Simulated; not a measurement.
Reactions of `BCN[SiH2]C`.

Program: an electronic-structure code. Geometries: PBE0-D4/def2-TZVP. ΔE: electronic, gas phase. CBS: MP2 limit from def2 TZ/QZ plus the TZ coupled-cluster correction, frozen cores. This one scheme is used for every species. For Ga outer-core shells are correlated without core-valence functions, which leaves a few kJ/mol of doubt a bond. Scalar relativity is left out up to krypton. Each species was taken in one conformer, which may not be the lowest.

(1) Order these by ΔE at CCSD(T)/CBS, lowest first. (Best estimate.)
A. `BCN[SiH2]C` + `CB(O)O` → `COB(C)O` + `BCN[SiH3]`
B. `BCN[SiH2]C` + `[OH][Ga]([Cl])[Cl]` → `C[O][Ga]([Cl])[Cl]` + `BCN[SiH3]`
C. `BCN[SiH2]C` + `[CH3][Al]([SiH3])[Cl]` → `C[SiH2][Al]([CH3])[Cl]` + `BCN[SiH3]`

Largest T1 diagnostic: 0.013, for `C[O][Ga]([Cl])[Cl]`.

Answers

(1) C (+11.2 kJ/mol), A (+90.2 kJ/mol), B (+105.9 kJ/mol).

Wall times of runs on species here: PBE0-D4/def2-TZVP vibrational analysis (6 runs), 76 s to 3.3 min each. They ran on 2 to 4 threads of Intel Xeon 6975P-C or Intel Xeon Platinum 8259CL (where recorded). Some shared hosts; development build.
